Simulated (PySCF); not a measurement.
[Cu(NCH)2]2+: Cu(II) (d9), charge +2. The structure is a model geometry with rigid ligands and bond lengths from ionic radii, not a minimum; coordination linear, point group D∞h, metal–donor distances 1.91 Å.

```
7

Cu    0.000    0.000    0.000
N     0.000    0.000    1.910
C     0.000    0.000    3.060
H     0.000    0.000    4.140
N     0.000    0.000   -1.910
C     0.000    0.000   -3.060
H     0.000    0.000   -4.140
```

Method (PySCF 2.14, density fitting): CASSCF(9,5) with orbitals averaged over all microstates of the shell, strongly contracted NEVPT2 on the averaged canonical orbitals; basis x2c-TZVPall on the metal, x2c-SVPall elsewhere; spin-free X2C; gas phase; spin-orbit coupling by state interaction with the mean-field operator over all roots.

Question: Which term lies lowest, and with what spin?

Answer: 2Σg+ (S = 1/2, orbital degeneracy 1), orbital occupations from the lowest 2.0 2.0 2.0 2.0 1.0, by NEVPT2.

Question: List the excited states of the same spin.

Answer: By NEVPT2: 2Πg at 5879 cm⁻¹; 2Δg at 8275 cm⁻¹ (1208 nm). All are electric-dipole forbidden at this geometry.

Question: Give the fitted ligand-field and repulsion parameters.

Answer: At NEVPT2 level: orbital energies 0, 0, 2396, 2396, 8275 cm⁻¹; ζ = 805 cm⁻¹ (free ion 818).

Question: What are the magnetic parameters?

Answer: The ground doublet has g = 1.957, 2.640, 2.640. μeff is 2.19 μB at 300 K and 2.11 μB at 10 K; the spin-only value is 1.73 μB.

The geometry is a model, and the complex may not exist in this form. NEVPT2 lifts 2Πg from 4574 to 5879 cm⁻¹; on the d shell alone such lifts tend to overshoot.

The job took 4.4 s on one thread of Arm Neoverse V1 (shared host), with 114 basis functions, launched as `OMP_NUM_THREADS=1 python lf_run.py task.json out`.
